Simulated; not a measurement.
Results of a calculation; reference values are marked as such.
Species: Rg I. Configuration: [Rn] 5f14 6d9 7s1 7d1 (a chosen configuration; the ground configuration is not known).

Code: a radial shooting solver on a logarithmic mesh with Libxc functionals. Model: scalar-relativistic Kohn-Sham, PBE, spin-polarised, spherical densities, finite nucleus; open shells are filled with parallel spins first (spin-orbit coupling, left out, can overturn this in heavy ions); Fermi nuclear charge, rms radius 6.05 fm (estimated from 0.836 A^(1/3) + 0.57 fm).

Energy parts (hartree):
| part | energy |
|---|---|
| total | -45780.8207 |
| kinetic | 60104.7809 |
| electron-nucleus | -121557.3212 |
| Hartree | 16342.3635 |
| exchange-correlation | -670.6439 |

Orbitals (lengths in bohr, moments of r in powers of bohr; r(max) is where P^2 peaks):
orbital  occ.  eigenvalue (hartree)   <1/r>      <r^4>    r(max)      <r^2>
1s up       1             -6890.053   182.7  6.596e-08  0.005403  0.0001453
1s down     1             -6890.052   182.7  6.596e-08  0.005403  0.0001453
2s up       1             -1396.282   43.15  8.079e-06   0.03492   0.002114
2s down     1             -1396.280   43.15  8.079e-06   0.03492   0.002114
2p up       3             -1056.175   30.99  9.642e-06   0.03224   0.002181
2p down     3             -1056.174   30.99  9.642e-06   0.03224   0.002181
3s up       1             -373.2070   15.41  0.0002874    0.1010    0.01374
3s down     1             -373.2062   15.41  0.0002874    0.1010    0.01374
3p up       3             -282.3448   12.12  0.0004212    0.1092    0.01639
3p down     3             -282.3440   12.12  0.0004212    0.1092    0.01639
3d up       5             -226.0373   10.92  0.0003394   0.09050    0.01399
3d down     5             -226.0361   10.92  0.0003394   0.09050    0.01399
4s up       1             -105.9757   6.739   0.005375    0.2238    0.06143
4s down     1             -105.9742   6.739   0.005375    0.2238    0.06143
4p up       3             -76.56456   5.502   0.008655    0.2499    0.07744
4p down     3             -76.56313   5.502   0.008655    0.2499    0.07744
4d up       5             -55.13436   4.924    0.01054    0.2526    0.08355
4d down     5             -55.13269   4.924    0.01054    0.2526    0.08355
4f up       7             -35.08398   4.566   0.009657    0.2131    0.07576
4f down     7             -35.08239   4.566   0.009656    0.2131    0.07576
5s up       1             -27.20932   3.186    0.07851    0.4468     0.2380
5s down     1             -27.20616   3.186    0.07851    0.4468     0.2380
5p up       3             -17.45912   2.612     0.1429    0.5109     0.3188
5p down     3             -17.45618   2.612     0.1429    0.5109     0.3188
5d up       5              -9.70173   2.227     0.2479    0.5624     0.4113
5d down     5              -9.69855   2.227     0.2477    0.5624     0.4112
5f up       7              -2.60116   1.779     0.6558    0.6257     0.6214
5f down     7              -2.59574   1.780     0.6502    0.6256     0.6196
6s up       1              -4.90708   1.435      1.427    0.8910      1.008
6s down     1              -4.89670   1.437      1.418    0.8906      1.005
6p up       3              -2.34565   1.097      3.771     1.085      1.606
6p down     3              -2.32507   1.101      3.714     1.083      1.595
6d up       5              -0.49747  0.7292      22.93     1.435      3.633
6d down     4              -0.46051  0.7338      23.05     1.426      3.617
7s up       1              -0.53200  0.5271      64.28     2.095      6.512
7s down     0              -0.48933  0.5232      68.01     2.095      6.652
7p up       0              -0.16943  0.3344      455.3     3.046      16.25
7p down     0              -0.14210  0.3224      470.9     3.135      17.05
7d up       1              -0.02939  0.1171      19610     9.106      112.7

The highest occupied level is 7d up at -0.800 eV. The configuration is held as typed, so some empty levels lie below it. The density falls to 0.001 e/bohr^3 at r = 4.11 bohr. Summed over all electrons, <r^2> = 181.5 bohr^2, which gives a Langevin (diamagnetic) susceptibility term of -144 x 10^-6 cm^3/mol. Spin moment in Bohr magnetons: 3. The electron density at the nucleus is 3.697e+07 e/bohr^3 (large components only).

Cost: the calculation behind this took 5.1 s on one thread (processor not recorded).
